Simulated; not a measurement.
Basis-set extrapolation for CH$_{6}$BClSi (`CB([SiH3])Cl`) (PBE0-D4/def2-TZVP geometry, frozen core). Multiplicity 1, RHF reference.

```
                      def2-TZVPP   def2-QZVPP
                 HF  -814.556925  -814.581437
    MP2 correlation    -0.592834    -0.638965
CCSD(T) correlation    -0.678567      not run
```

Energies in hartree. Use E(X) = E(∞) + A·exp(−7.88·√X) for Hartree–Fock and E(X) = E(∞) + B·X^(−2.97) for correlation, with X = 3 and 4, and add CCSD(T) minus MP2 of the smaller set to the MP2 limit.

**Question.** What is the CCSD(T) energy at the basis-set limit?

**Answer.** HF limit: -814.581437 + (-0.024512) × 0.13774 = -814.58481. MP2 limit: -0.638965 + (-0.046131) × 0.74074 = -0.67314. Higher-order term: -0.678567 − (-0.592834) = -0.08573. Total: -815.34368 hartree, 2.94 eV below CCSD(T)/def2-TZVPP.

Wall times of runs on this molecule (10 atoms): PBE0-D4/def2-TZVPP single point, 6.5 s; PBE0-D4/def2-TZVP vibrational analysis, 7.9 min. They ran on 2 threads (processor not recorded). The program was a development build.
